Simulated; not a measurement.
Correlation energies from several functionals, in hartree. Species: Xe3+ [Kr] 4d10 5s2 5p3; B2+ [He] 2s1; Mn+ [Ar] 3d5 4s1; Zn [Ar] 3d10 4s2; Cs [Xe] 6s1. All-electron calculation, non-relativistic Kohn-Sham, PBE, spin-polarised, spherical densities, point nucleus. Program: a radial shooting solver on a logarithmic mesh with Libxc functionals. Every spin shell is full or empty, so the densities are truly spherical. Functionals are evaluated on that one density, not self-consistently.

| functional | Xe3+ | B2+ | Mn+ | Zn | Cs |
|---|---|---|---|---|---|
| PW92 | -5.0070 | -0.18949 | -1.9974 | -2.6529 | -5.2580 |
| VWN5 | -5.0292 | -0.19042 | -2.0075 | -2.6653 | -5.2803 |
| PZ | -5.0038 | -0.18866 | -1.9857 | -2.6488 | -5.2586 |
| Wigner | -2.6783 | -0.11104 | -1.1265 | -1.5846 | -2.9019 |
| PBEsol | -3.1530 | -0.071135 | -1.1696 | -1.6077 | -3.3409 |
| LYP | -2.6258 | -0.067173 | -1.0396 | -1.4303 | -2.7802 |
| P86 | -3.1622 | -0.057615 | -1.1490 | -1.5954 | -3.3563 |
| PW91 | -3.0163 | -0.065173 | -1.1079 | -1.5212 | -3.1912 |
| AM05 | -4.6734 | -0.16577 | -1.8327 | -2.4416 | -4.9044 |
| TPSS | -2.7874 | -0.053629 | -1.0152 | -1.4054 | -2.9562 |
| revTPSS | -2.8184 | -0.056388 | -1.0333 | -1.4296 | -2.9918 |
| r2SCAN | -2.8008 | -0.053034 | -1.0268 | -1.4339 | -2.9715 |
| B95 | -3.4290 | -0.068225 | -1.1975 | -1.6757 | -3.6134 |

Timing: 5 timed runs behind this took 0.12 to 0.35 s of wall time each (median 0.27 s), on one thread (processor not recorded).
